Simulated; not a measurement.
The gradient vanishes at this geometry of Ba(OH)2.

```xyz
5

Ba     0.0000     0.0000     0.0000
O     -0.4061     0.0000     2.2710
H     -0.5768     0.0000     3.2241
O      0.4061     0.0000    -2.2710
H      0.5768     0.0000    -3.2241
```
Charge 0, spin multiplicity 1.

### Question
A frequency calculation with PBE-D3(BJ)/def2-TZVP with def2 ECPs, restricted follows. What does it show?

### Answer
Saddle of order 2, 78i, 78i cm⁻¹. Harmonic wavenumbers (cm⁻¹): 78i, 78i, 419, 447, 447, 452, 472, 472, 3757, 3758. The lowest imaginary mode moves mainly H3, H5, O4, O2. Stepping along it and relaxing lowers the energy by 16.57 kJ/mol: the bonds are kept, in a shape that is bent, 123° (that point against this one: Ba–O 2.26 against 2.31 Å; sorted bond angles differing by up to 57°), and the point group is then C2v (minimum). The finite-difference Hessian keeps the D3 coordination weights fixed.
